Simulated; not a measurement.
Values are calculated unless marked as measured or tabulated.
Polarisability of the protactinium ion Pa3+, [Rn] 5f2, at imaginary frequency. Code: a radial shooting solver on a logarithmic mesh with Libxc functionals. Model: scalar-relativistic Kohn-Sham, exchange-only LDA, spin-polarised, spherical densities, finite nucleus; open shells are filled with parallel spins first (spin-orbit coupling, left out, can overturn this in heavy ions); Fermi nuclear charge, rms radius 5.6995 fm. Response by self-consistent Sternheimer equations with the Hartree and adiabatic exchange-only LDA kernel, the relativistic mass of each level held fixed and spin-orbit coupling left out.

w (hartree),alpha1(iw) (bohr^3)
0.00266,13.42
0.0143,13.32
0.0360,12.83
0.0697,11.79
0.118,10.60
0.186,9.666
0.280,8.916
0.413,8.102
0.605,7.004
0.892,5.537
1.35,3.865
2.12,2.329
3.59,1.180
6.94,0.4525
17.5,0.1049

Static values: alpha1 = 13.42 bohr^3 (1.989 angstrom^3; uncoupled 28.82). C6 = 83.94, triple-dipole C9 = 641.6 atomic units. One-pole (London) frequency 4 C6 / (3 alpha1^2) = 0.621 hartree, against 0.863 for minus the highest occupied eigenvalue.

Run time: the run behind this needed 4 s of wall time on one thread (processor not recorded).
